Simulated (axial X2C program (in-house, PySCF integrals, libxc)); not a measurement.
**What spin–orbit coupling does to LrSi**

All values were computed with an axial X2C code built on PySCF integrals. Spin-free means the one-electron spin-free X2C Hamiltonian; two-component (2c) means X2C with spin–orbit coupling and atomic mean-field two-electron Coulomb and Gaunt terms, so the difference of the two also holds small scalar two-electron terms. Basis: Lr dyall-cv3z [15s16p12d8f4g], Si dyall-v3z [8s7p2d1f] (cores contracted in-house); Gaussian nuclei, density fitting, unrestricted open shells. Masses: Lr 262.110 u, Si 27.977 u.

Spin-free state: M_S = 3/2, Λ = 0 (beyond evenly filled blocks: σα, π+α, π-α); fragments Lr + Si.

```csv
level,Re (Å),ωe (cm⁻¹),De (eV),μ (D)
HF,2.901,217.1,n/a,-4.22
CCSD,2.821,236.6,2.912,n/a
CCSD(T),2.805,240.7,n/a,n/a
```

Correlated methods: 29 electrons correlated (number of frozen shells: Lr 5 s, 4 p, 3 d, 1 f; Si 2 s, 1 p), 317 virtual spin orbitals or spinors in MP2, 140 natural virtuals in coupled cluster.

Dipoles are positive if Si is the positive end.

Two-component determinant lowest at the distance of the search:

Ω = 3/2 (⟨Sz⟩ = 1.43, ⟨Lz⟩ = 0.07 at HF); fragments Lr + Si.

| level | Re (Å) | ωe (cm⁻¹) | μ (D) |
| --- | --- | --- | --- |
| HF | 2.885 | 220.2 | -3.80 |
| CCSD | 2.788 | 239.5 | n/a |
| CCSD(T) | 2.771 | 242.4 | n/a |

**Question.** From the two tables, how do the constants change at the CCSD(T) level (2c against spin-free)?

**Answer.** At the CCSD(T) level Re decreases by 0.034 Å and ωe increases by 1.7 cm⁻¹.

One determinant describes the state; a PBE0 search over occupations chose it and may have missed a lower one. Dissociation energies refer to the lowest single-determinant-based atoms at the same level and basis. De is not given where an atomic determinant may have missed its ground term or J level, or where the truncated virtual space spoils (T). Coupled cluster ran in a truncated set of natural virtual spinors; the MP2 energy of the rest was added. (T) has no such correction and the atoms are truncated less, which lowers De at CCSD(T) by a hundredth of an eV or more. Other states lie close and PBE0, whose exact exchange favours high spin, may order them wrongly; the determinant shown need not be the ground state. The nearest other spin-free determinant of the search, M_S = 1/2, Λ = 0, lies 0.30 eV up at the distance of the search. With several unpaired electrons one determinant need not be a pure state. This is the top spin component of a Σ state; components of lower Ω are not single determinants and can lie lower. The determinant is spin-polarised beyond a pure state at some levels (its spin-free form has ⟨S²⟩ too high), which makes Re and μ there less reliable. The stretched end of a curve changes character and is left out.

Cost: 4 timed runs behind this (inputs of 2 atoms) took 15 s to 16 min of wall time each, on 2 threads of Arm Neoverse V1. The hosts were shared with other jobs.
